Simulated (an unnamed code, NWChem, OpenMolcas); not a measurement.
## Worked example: vertical ionisation energy of C3H7B (SMILES C=CBC)

The species is C3H7B (11 atoms), meant as a singlet with charge 0. As SMILES, `C=CBC`. Geometry: relaxed at PBE0-D4/def2-TZVP. This is one conformer, not always the lowest.

Both states at this one shape; open shells run unrestricted unless said. 1 Eh = 27.2114 eV.

| level | program | singlet C3H7B (Eh) | doublet C3H7B+ (Eh) |
| --- | --- | --- | --- |
| SVWN5/6-31G* (spherical functions) | unnamed code | -141.909420 | -141.532790 |
| M06-2X/6-31G* (spherical functions) | OpenMolcas | -143.269319 | -142.889144 |
| PBE0/6-31G* (spherical functions) | unnamed code | -143.158074 | -142.778412 |
| MP2/6-31G* (spherical functions), 4 core orbitals frozen | NWChem | -142.788287 | -142.409984 |

Work out the vertical ionisation energy at each level.


1. SVWN5/6-31G* (spherical functions): -141.532790 − (-141.909420) = 0.376630 Eh = 10.25 eV.
2. M06-2X/6-31G* (spherical functions): -142.889144 − (-143.269319) = 0.380175 Eh = 10.35 eV.
3. PBE0/6-31G* (spherical functions): -142.778412 − (-143.158074) = 0.379662 Eh = 10.33 eV.
4. MP2/6-31G* (spherical functions): -142.409984 − (-142.788287) = 0.378303 Eh = 10.29 eV.

No measured value is set beside it here; the levels span 10.25 to 10.35 eV.

Wall times with 11 atoms in the input: unnamed code (4 runs), 3.6 to 34 s each. They ran on one thread of various Arm Neoverse and Intel Xeon processors. The hosts were shared with other jobs. The unnamed code was a development build.
